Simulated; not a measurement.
Results of a calculation; reference values are marked as such.
Species: Po VIII. Configuration: [Xe] 4f14 5d9. Code: a radial shooting solver on a logarithmic mesh with Libxc functionals. Model: scalar-relativistic Kohn-Sham, PBE, spin-unpolarised, spherical densities, point nucleus.

Normalised radial functions P(r) = r R(r), r in bohr:

```
   r/bohr * 4p, o 5p, + 5d (the largest magnitude, 1.84, reaches the edge; | marks zero, & curves that meet)
 0.002064                             &
 0.002731                             &*
 0.003585                             &*
 0.004743                             +&
 0.006225                             +o*
 0.008237                             +o *
  0.01081                             + o *
  0.01431                             +  o  *
  0.01878                             +   o   *
  0.02484                             |+   o    *
  0.03261                             |+   o     *
  0.04315                             |  +o     *
  0.05664                             | o +*
  0.07494                          *o |    +
  0.09836                 *     o     |     +
   0.1301             *        o      |   +
   0.1708                    *     o  |+
    0.226                        +    |    o *
   0.2967                     +       |         o            *
   0.3925                       +     |      o                   *
   0.5152                        o    |+                 *
   0.6817             o               |        *+
   0.8948           o                 | *             +
    1.184                o            *              +
    1.554                       o     *         +
    2.056                            o*   +
    2.699                             &+
    3.571                             &
```

4p: eigenvalue -810.85 eV, 2 radial nodes at r = 0.0681, 0.203 bohr, <r> = 0.395 bohr, 90 % of the charge inside 0.572 bohr. 5p: eigenvalue -195.28 eV, 3 radial nodes at r = 0.0672, 0.193, 0.467 bohr, <r> = 0.909 bohr, 90 % of the charge inside 1.30 bohr. 5d: eigenvalue -119.91 eV, 2 radial nodes at r = 0.177, 0.499 bohr, <r> = 1.11 bohr, 90 % of the charge inside 1.62 bohr.

Cost: the calculation behind this took 0.15 s of wall time on one thread (processor not recorded).
